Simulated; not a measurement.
Reactions of `O[SiH2][SnH2][Cl]`.

Gas-phase electronic energies from the program, PBE0-D4/def2-TZVP geometries. CCSD(T)/CBS adds triple-zeta CCSD(T) − MP2 to the extrapolated MP2 energy (def2 sets, frozen cores). This one scheme is used for every species, atoms too. DFT in def2-TZVPP. No spin–orbit coupling; open shells (•) take unrestricted orbitals. Spin–orbit coupling would lower the free atoms: a little for Cl, O, Si; strongly for Sn. Elements past krypton have def2 core potentials. Bonds to I, Se, Sn are less sure, by a few kJ/mol each and by 10 to 20 or more in all where they break to atoms, as the def2 sets lack core-valence functions. Scalar relativity is left out up to krypton. One conformer a species, not always the lowest.

```csv
reaction,CCSD/CBS(def2) (kJ/mol),PBE-D4 (kJ/mol),r2SCAN-D4 (kJ/mol),CCSD(T)/CBS(def2) (kJ/mol)
`O[SiH2][SnH2][Cl]` + SiH₄ → `O[SiH2][SnH2][SiH3]` + HCl,71,63,72,70
`O[SiH2][SnH2][Cl]` + HI → `[Cl][SnH2][I]` + `O[SiH3]`,-89,-67,-78,-86
`O[SiH2][SnH2][Cl]` + H₂O → `O[SiH2][SnH2][OH]` + HCl,93,90,91,92
`O[SiH2][SnH2][Cl]` → Cl• + 5 H• + O• + Si• + Sn•,2627,2630,2639,2665
`O[SiH2][SnH2][Cl]` → `O[SiH2]`• + `[Cl][SnH2]`•,294,274,267,301
`O[SiH2][SnH2][Cl]` + CH₄ → `[CH3][SnH2][SiH2]O` + HCl,125,128,134,124
`O[SiH2][SnH2][Cl]` + H₂Se → `O[SiH2][SeH]` + `[Cl][SnH3]`,-41,-32,-40,-40
`O[SiH2][SnH2][Cl]` + H₂S → `[SH][SnH2][Cl]` + `O[SiH3]`,-36,-23,-31,-35
`O[SiH2][SnH2][Cl]` + `Cl[SiH](Cl)Cl` → `[Cl][SnH2][Si](Cl)(Cl)Cl` + `O[SiH3]`,7,8,10,6
`O[SiH2][SnH2][Cl]` + `CN[SiH2]F` → `CN([SiH2]O)[SiH2]F` + `[Cl][SnH3]`,-44,-27,-40,-44
```

Largest T1 diagnostic: 0.015, for `O[SiH2]`•.

Wall times of runs on species here (2 to 14 atoms): PBE-D4/def2-TZVPP single point (22 runs), 0.2 to 9.5 s each on 2 to 4 threads, plus one NVIDIA H100 GPU for 2 of the runs; PBE0-D4/def2-TZVP vibrational analysis (18 runs), 0.8 s to 3.2 min each on 2 to 4 threads, plus one NVIDIA H100 GPU for one of the runs. They ran on various AMD EPYC, Arm Neoverse and Intel Xeon processors (where recorded). Some hosts and some GPUs were shared, so the times are rough. The program was a development build.
